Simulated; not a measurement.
Program: an electronic-structure code.

Input file:

```yaml
crystal:
  periodic: [false, false, false]
  atoms:
    - { symbol: Ge, position_ang: [-0.312958, -0.418339, -0.067187] }
    - { symbol: O, position_ang: [0.044569, -0.581416, 1.763272] }
    - { symbol: H, position_ang: [-0.801903, -0.421883, 2.201723] }
    - { symbol: O, position_ang: [1.35561, -0.402008, -0.736274] }
    - { symbol: H, position_ang: [1.980413, 0.34349, -0.340839] }
    - { symbol: O, position_ang: [-0.993538, 1.324651, -0.312884] }
    - { symbol: H, position_ang: [-1.997746, 1.350471, -0.155246] }
    - { symbol: H, position_ang: [-1.006604, -1.422049, -1.160155] }
magnetization:
  spin_polarized: true
  initial_magnetization: 1
basis:
  gaussian: { orbitals: def2-SVP }
hamiltonian:
  xc: pbe
md:
  timestep: 0.5
  n_steps: 25
  ensemble: nvt_langevin
  temperature: 300.0
  initial_velocities: maxwell_boltzmann
  seed: 646979
  friction: 0.02
```

Run as:

```bash
$ dft run input.yaml --threads 1 --pin off --max-ram 2048MiB --backend cpu --events-out ev --progress --plain --runs-dir out
```

Problem. What does the program answer?

Solution. The program refused the input.

```
Error: a molecule whose nuclei and cores have a total charge of 60 cannot have a net charge of 0 together with 1 unpaired electrons
```

The PBE/def2-SVP dynamics run behind this (8 atoms in its input) lasted 0.02 s of wall time on one thread of Arm Neoverse V2. The host was shared with other jobs. The program was a development build.
